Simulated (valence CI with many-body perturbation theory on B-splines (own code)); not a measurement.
## Rg³⁰⁺: calculated level list

Level of theory: valence CI with perturbative core correlation (CI+MBPT): three valence electrons over a frozen Dirac-Fock core [Xe] 4f14 5d10, a basis of 8 s, 8 p, 9 d, 9 f, 6 g, 3 h, 2 i functions for each j, with the one-electron correlation potential Σ1 (screened to all orders), the two-electron term Σ2, the three-electron term Σ3, Breit, model QED; selected single and double excitations, second order for the rest (own B-spline code, finite nucleus).

No measured spectrum was set against this ion. As an estimate, large intervals hold to a few tenths of a per cent, small ones and those within an open d or f shell to about a per cent. Core correlation moves these levels by up to 11000 cm⁻¹, and in measured spectra 5 to 20 % of such shifts remained as error; rates that hang on mixing are uncertain with them. The start configuration was taken from a lighter ion of the sequence.

Levels 46 to 61 of 61, with energies above the lowest level, (5f5/2^3) J=9/2. "Leading %" is the weight of the configuration and term that name the level; weights of strongly mixed levels are sums over their largest components and can fall short. In the jj column 3d3/2^4 stands for four electrons in 3d with j = 3/2. Lifetimes count E1, E2, E3, M1 and M2 decay at the calculated energies, and are blank where another channel may lead or the interval is too uncertain; long ones can be off by a factor of two.

| No. | Configuration | Term | J | E (cm⁻¹) | Leading % | g | Lifetime | Leading jj |
| --- | --- | --- | --- | --- | --- | --- | --- | --- |
| 46 | 5f²6s | ⁴P | 5/2 | 199070 | 49 | 1.271 | 2.50 μs | 5f5/2 5f7/2 6s (99 %) |
| 47 | 5f²6s | ⁴P | 3/2 | 199070 | 62 | 1.357 | 3.04 μs | 5f5/2 5f7/2 6s (96 %) |
| 48 | 5f³ | ²F° | 7/2 | 202750 | 56 | 1.072 | 6.97 μs | 5f5/2 5f7/2^2 (89 %) |
| 49 | 5f²6s | ²I | 11/2 | 203030 | 68 | 0.974 | 3.53 μs | 5f5/2 5f7/2 6s (96 %) |
| 50 | 5f³ | ²K° | 15/2 | 205710 | 53 | 1.090 | 96.2 μs | 5f7/2^3 (91 %) |
| 51 | 5f²6s | ²P | 3/2 | 210750 | 40 | 1.283 | 762 ns | 5f5/2 5f7/2 6s (94 %) |
| 52 | 5f6s² | ²F° | 5/2 | 216640 | 44 | 0.970 | 36.1 μs | 5f5/2 6s^2 (44 %) |
| 53 | 5f³ | ²G° | 9/2 | 217470 | 52 | 1.106 | 57.4 μs | 5f7/2^3 (86 %) |
| 54 | 5f²6s | ²P | 1/2 | 220150 | 76 | 1.125 | 747 ns | 5f5/2 5f7/2 6s (96 %) |
| 55 | 5f³ | ²H° | 11/2 | 226080 | 52 | 1.118 | 65.1 μs | 5f7/2^3 (95 %) |
| 56 | 5f³ | ²D° | 3/2 | 226570 | 45 | 1.099 | 70.7 μs | 5f7/2^3 (98 %) |
| 57 | 5f6s² | ²F° | 5/2 | 239520 | 45 | 0.985 | 11.6 μs | 5f5/2 6s^2 (45 %) |
| 58 | 5f²6s | ⁴H | 13/2 | 241740 | 50 | 1.152 | 2.98 μs | 5f7/2^2 6s (85 %) |
| 59 | 5f²6s | ⁴F | 9/2 | 242070 | 52 | 1.215 | 4.05 μs | 5f7/2^2 6s (99 %) |
| 60 | 5f²6s | ²H | 11/2 | 252860 | 57 | 1.041 | 1.24 μs | 5f7/2^2 6s (95 %) |
| 61 | 5f²6s | ²F | 7/2 | 253060 | 57 | 1.060 | 1.53 μs | 5f7/2^2 6s (98 %) |

Time and hardware: the calculation behind this took 2.8 min of wall time on one thread of Arm Neoverse V1. The host was shared, so the time is rough.
